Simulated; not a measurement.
The numbers below are computed, except where a source is named.
The nuclear charge of the seaborgium ion Sg2+ is varied continuously with 104 electrons held in [Rn] 5f14 6d3 7s1. Level of theory: Dirac Kohn-Sham, PBE, spin-unpolarised, spherical densities, finite nucleus; open shells fill j = l - 1/2 first; Fermi nuclear charge, rms radius 5.97 fm (estimated from 0.836 A^(1/3) + 0.57 fm) (a radial shooting solver on a logarithmic mesh with Libxc functionals). By the Hellmann-Feynman theorem dE/dZ = E(electron-nucleus)/Z, the electronic potential at the nucleus (averaged over a nucleus of fixed radius).

Z,E (hartree),E(electron-nucleus)/Z (hartree),HOMO,e(HOMO) (eV),<r> HOMO (bohr)
105.5,-40229.2805,-1025.92,6d3/2,-15.193,2.127
105.6,-40331.9726,-1027.92,6d3/2,-16.267,2.100
105.7,-40434.8653,-1029.93,6d3/2,-17.360,2.076
105.8,-40537.9591,-1031.95,6d3/2,-18.471,2.052
105.9,-40641.2545,-1033.96,6d3/2,-19.601,2.029
106,-40744.7519,-1035.99,6d3/2,-20.749,2.007
106.1,-40848.4517,-1038.01,6d3/2,-21.914,1.987
106.2,-40952.3544,-1040.04,6d3/2,-23.096,1.967
106.3,-41056.4604,-1042.08,6d3/2,-24.294,1.947
106.4,-41160.7702,-1044.12,7s1/2,-25.440,2.590
106.5,-41265.2843,-1046.16,7s1/2,-26.467,2.568
106.6,-41370.0031,-1048.21,7s1/2,-27.507,2.547
106.7,-41474.9271,-1050.27,7s1/2,-28.559,2.526
106.8,-41580.0567,-1052.33,7s1/2,-29.624,2.505
106.9,-41685.3925,-1054.39,7s1/2,-30.700,2.485
107,-41790.9349,-1056.46,7s1/2,-31.788,2.466

The central difference of E at Z = 106 is -1035.986 hartree, to compare with the third column; the second derivative is -20.2 hartree.

Time and hardware: 16 timed runs behind this needed 0.19 to 0.2 s of wall time each (median 0.2 s), on one thread (processor not recorded).
